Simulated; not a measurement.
Results of a calculation; reference values are marked as such.
C5+, configuration 1s1.

Level of theory: Dirac Kohn-Sham, Wu-Cohen GGA, spin-unpolarised, spherical densities, point nucleus (a radial shooting solver on a logarithmic mesh with Libxc functionals).

Energy parts (eV):
| part | energy |
|---|---|
| total | -479.898 |
| kinetic | 479.910 |
| electron-nucleus | -969.857 |
| Hartree | 50.344 |
| exchange-correlation | -40.295 |

Orbitals (lengths in bohr, moments of r in powers of bohr):
orbital	occ.	eigenvalue (eV)	<r>	small-component weight
1s1/2	1	-440.7179	0.2538	4.69e-04

The highest occupied level is 1s1/2 at -440.72 eV. Summed over all electrons, <r^2> = 0.08628 bohr^2, which gives a Langevin (diamagnetic) susceptibility term of -0.0683 x 10^-6 cm^3/mol. For comparison, the ionisation energy in NIST's Atomic Spectra Database is 489.99 eV (theoretical). In exact Kohn-Sham theory the highest level is minus the ionisation energy, but local and semilocal functionals leave it too shallow, through self-interaction and a potential that decays too fast; potentials with the right tail come closer. The density falls to 0.001 e/bohr^3 at r = 0.95 bohr.

Beside tabulated values, note that spin-unpolarised runs miss the spin-polarisation part of the exchange energy of open shells.

The calculation behind this took 0.03 s on one thread (processor not recorded).
